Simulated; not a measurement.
Gas-phase electronic energies from the program, PBE0-D4/def2-TZVP geometries. CBS: MP2 limit from def2 TZ/QZ plus the TZ coupled-cluster correction, frozen cores. DFT in def2-TZVPP. Each species was taken in one conformer, which may not be the lowest.

`B[CH2][Al]([CH3])[CH3]` + `N#C[SiH2]Cl` → `[CH3][Al]([CH3])[C]#N` + `BC[SiH2]Cl`  (redistribution)

```tsv
level	ΔE (kcal/mol)
PBE-D4	-4.9
r2SCAN-D4	-6.2
CCSD/def2-TZVPP	-7.6
CCSD(T)/def2-TZVPP	-6.9
```

(1) What does CCSD(T)/CBS give? (Estimate.)

Largest T1 diagnostic among the species: 0.012.

## Answers

(1) The calculation gave: -6.9 kcal/mol. The listed levels differ from it by 2.0, 0.7, -0.7, 0.0 kcal/mol.

In def2-TZVPP, CCSD(T) changes the Hartree–Fock value by +4.4 kcal/mol (the triples alone add +0.8 kcal/mol) and MP2 changes it by +4.5 kcal/mol. From PBE to PBE0 (25 % exact exchange), in def2-TZVPP and without D4, ΔE moves by −1.4 kcal/mol.

CCSD(T)/CBS has its own doubt, a few kJ/mol and more with outer-core shells, so smaller differences from it don't rank the levels.

Wall times of runs on species here (6 to 15 atoms): PBE-D4/def2-TZVPP single point (4 runs), 1.7 to 3.8 s each; PBE0-D4/def2-TZVP vibrational analysis (3 runs), 52 s to 2.9 min each. They ran on 2 to 4 threads of Arm Neoverse V1 (where recorded). Some hosts were shared, and the program was a development build.
